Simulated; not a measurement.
The numbers below are computed, except where a source is named.
Problem. Neutral copernicium, configuration [Rn] 5f14 6d10 7s2 (a chosen configuration; the ground configuration is not known). Code: a radial shooting solver on a logarithmic mesh with Libxc functionals. Model: Dirac Kohn-Sham, LDA (Slater exchange, Perdew-Zunger correlation), spin-unpolarised, spherical densities, finite nucleus; Fermi nuclear charge, rms radius 6.07 fm (estimated from 0.836 A^(1/3) + 0.57 fm).

Spin-orbit splittings of the eigenvalues, e(l+1/2) - e(l-1/2), with zeta = 2 splitting/(2l+1) and mean radii in bohr:

| shell | occ. | splitting (eV) | zeta (eV) | <r> j=l-1/2 | <r> j=l+1/2 |
|---|---|---|---|---|---|
| 2p | 6 | 10830 | 7219 | 0.03123 | 0.04462 |
| 3p | 6 | 2616 | 1744 | 0.09865 | 0.1225 |
| 3d | 10 | 447.6 | 179.0 | 0.1044 | 0.1109 |
| 4p | 6 | 744.9 | 496.6 | 0.2246 | 0.2683 |
| 4d | 10 | 120.4 | 48.15 | 0.2596 | 0.2712 |
| 4f | 14 | ? | ? | 0.2504 | 0.2558 |
| 5p | 6 | 214.0 | 142.6 | 0.4606 | 0.5467 |
| 5d | 10 | 30.27 | 12.11 | 0.5783 | 0.6042 |
| 5f | 14 | 6.330 | 1.809 | 0.7033 | 0.7204 |
| 6p | 6 | 44.07 | 29.38 | 0.9930 | 1.231 |
| 6d | 10 | 3.203 | 1.281 | 1.665 | 1.827 |

Estimate the 4f splitting.

Solution. 35.40 eV (zeta = 10.11 eV).

Time and hardware: the calculation behind this took 0.24 s (wall time) on one thread (processor not recorded).
